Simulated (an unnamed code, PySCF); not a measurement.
The same groups moved round the core (benzothiophene ethynyl+boryl). Gas-phase values, no solvent. One relaxed conformer stands for each flexible species; it need not be the lowest. Strings in code marks are SMILES.

Quantity: electronic energy of isomers of C10H7BS relative to `Bc1cc2c(C#C)cccc2s1`, in kJ/mol. The restricted reference of `Bc1c(C#C)ccc2ccsc12`, `Bc1c(C#C)ccc2sccc12`, `Bc1c(C#C)sc2ccccc12`, `Bc1cc(C#C)c2ccsc2c1`, `Bc1cc(C#C)cc2ccsc12`, `Bc1cc(C#C)cc2sccc12`, `Bc1cc2c(C#C)cccc2s1`, `Bc1cc2cc(C#C)ccc2s1`, `Bc1cc2ccc(C#C)cc2s1`, `Bc1cc2cccc(C#C)c2s1`, `Bc1cc2ccsc2cc1C#C`, `Bc1cc2sccc2cc1C#C` and `Bc1ccc(C#C)c2ccsc12` is unstable towards unrestricted orbitals.

Level 1: PBE0-D3(BJ)/def2-TZVP // PBE0-D3(BJ)/def2-SVP (PySCF)
Level 2: B3LYP/3-21G // PBE0-D3(BJ)/def2-SVP (PySCF)
Level 3: frozen-core MP2/6-31G* // PBE0-D3(BJ)/def2-SVP (PySCF)
Level 4: HF/cc-pVDZ // PBE0-D3(BJ)/def2-SVP (unnamed code)

```tsv
species	level 2	level 3	level 4
`Bc1ccc(C#C)c2ccsc12`	23.39	16.80	16.95
`Bc1c(C#C)sc2ccccc12`	8.13	9.44	15.84
`Bc1cc2ccc(C#C)cc2s1`	1.16	3.06	0.27
`Bc1cc(C#C)cc2sccc12`	26.30	23.37	17.33
`Bc1cc2ccsc2cc1C#C`	29.78	25.57	22.24
`Bc1cc(C#C)cc2ccsc12`	26.77	22.56	15.72
`Bc1cc(C#C)c2ccsc2c1`	22.04	18.16	12.58
`Bc1c(C#C)ccc2ccsc12`	31.52	26.15	27.52
`Bc1cc2cccc(C#C)c2s1`	1.77	0.43	1.94
`Bc1cc2sccc2cc1C#C`	29.08	24.82	22.37
`Bc1c(C#C)ccc2sccc12`	33.47	28.56	29.84
`Bc1cc2cc(C#C)ccc2s1`	2.30	4.66	-0.71
```

### Question
What does level 1 give for each, and how far do the other levels lie from it on average?

### Answer

- `Bc1ccc(C#C)c2ccsc12`: 16.64
- `Bc1c(C#C)sc2ccccc12`: 10.64
- `Bc1cc2ccc(C#C)cc2s1`: 2.26
- `Bc1cc(C#C)cc2sccc12`: 21.91
- `Bc1cc2ccsc2cc1C#C`: 25.40
- `Bc1cc(C#C)cc2ccsc12`: 21.02
- `Bc1cc(C#C)c2ccsc2c1`: 16.91
- `Bc1c(C#C)ccc2ccsc12`: 25.73
- `Bc1cc2cccc(C#C)c2s1`: 1.53
- `Bc1cc2sccc2cc1C#C`: 24.76
- `Bc1c(C#C)ccc2sccc12`: 28.55
- `Bc1cc2cc(C#C)ccc2s1`: 3.03
Mean absolute difference from level 1, which has limits of its own, over these rows (drawn at random from the members that have all these levels): level 2 3.83 kJ/mol, level 3 0.82 kJ/mol, level 4 2.88 kJ/mol.
